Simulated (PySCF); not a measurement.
Here is a job for PySCF.
```python
from pyscf import gto, scf, dft

mol = gto.Mole()
mol.atom = '''
    Si   -1.820006    0.046321   -0.023827
    I     0.575991   -0.014659    0.007541
    H    -2.491466    1.336256   -0.022969
    H    -2.555951   -1.207794   -0.043112
'''
mol.basis = 'def2-svp'
mol.ecp = {'I': 'def2-svp'}
mol.charge = 1
mol.spin = 0
mol.verbose = 4
mol.build()

mf = dft.RKS(mol)
mf.xc = 'b3lyp'
mf.kernel()
mf.analyze()
```

Problem. Estimate the total energy that B3LYP/def2-SVP in PySCF returns for this input.

Solution. -588.1134 Eh

Problem. Estimate the HOMO-LUMO gap that B3LYP/def2-SVP returns for this input.

Solution. 3.88 eV

Problem. Give the HOMO energy at the level B3LYP/def2-SVP.

Solution. -13.45 eV

Problem. What is the computed number of basis functions (B3LYP/def2-SVP)?

Solution. 54
